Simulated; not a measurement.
Species: Ce LV. Configuration: [He] 2s2 (the NIST ground configuration). All-electron calculation, Dirac Kohn-Sham, PBEsol, spin-unpolarised, spherical densities, finite nucleus; Fermi nuclear charge, rms radius 4.8771 fm. Program: a radial shooting solver on a logarithmic mesh with Libxc functionals.

Normalised radial functions P(r) = r R(r) (large component), r in bohr:

```
   r/bohr * 1s1/2 (the largest magnitude, 5.57, reaches the edge; | marks zero)
 0.001676 |               *
 0.002031 |                  *
 0.002442 |                     *
 0.002958 |                        *
 0.003585 |                            *
 0.004309 |                                *
 0.005221 |                                    *
 0.006326 |                                        *
 0.007604 |                                             *
 0.009213 |                                                *
  0.01116 |                                                   *
  0.01342 |                                                     *
  0.01626 |                                                      *
   0.0197 |                                                     *
  0.02368 |                                                 *
  0.02869 |                                            *
  0.03477 |                                     *
  0.04179 |                             *
  0.05063 |                    *
  0.06135 |             *
  0.07434 |       *
  0.08936 |   *
   0.1083 | *
   0.1312 |*
   0.1577 *
   0.1911 *
   0.2315 *
   0.2783 *
   0.3372 *
```

1s1/2: eigenvalue -45870 eV, 0 radial nodes, <r> = 0.0245 bohr, 90 % of the charge inside 0.0441 bohr.

Time and hardware: the calculation behind this took 0.02 s of wall time on one thread of Arm Neoverse V2. The host was shared, so the time is rough.
